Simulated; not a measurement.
PBE exchange is replaced step by step with exact exchange (0 % is PBE, 25 % PBE0; no dispersion term), basis def2-SVP. System: Ge(vinyl)F3 (C2H3F3Ge). Charge 0, multiplicity 1. Geometry: PBE0-D4/def2-SVP.

Geometry of the singlet:

```
atom    x (Å)    y (Å)    z (Å)
 Ge1  -0.4300   1.0142  -0.5702
  C2   0.7425  -0.3753  -0.0068
  C3   0.2958  -1.3117   0.8343
  H4   1.7701  -0.3841  -0.3835
  H5  -0.7313  -1.3059   1.2122
  H6   0.9452  -2.1235   1.1780
  F7  -1.9860   0.7871   0.1267
  F8  -0.6724   1.1030  -2.2680
  F9   0.0660   2.5963  -0.1227
```

```tsv
exact exchange (%)	HOMO (eV)	LUMO (eV)	gap (eV)
0	-7.96	-2.38	5.58
10	-8.48	-2.00	6.47
15	-8.73	-1.82	6.92
25	-9.24	-1.44	7.80
40	-10.00	-0.87	9.13
```

Time and hardware: 5 timed runs behind this (inputs of 9 atoms) needed 1 to 1.8 s of wall time each (median 1.6 s), on 4 threads of Intel Xeon Platinum 8259CL. The hosts were shared with other jobs. The program was a development build.
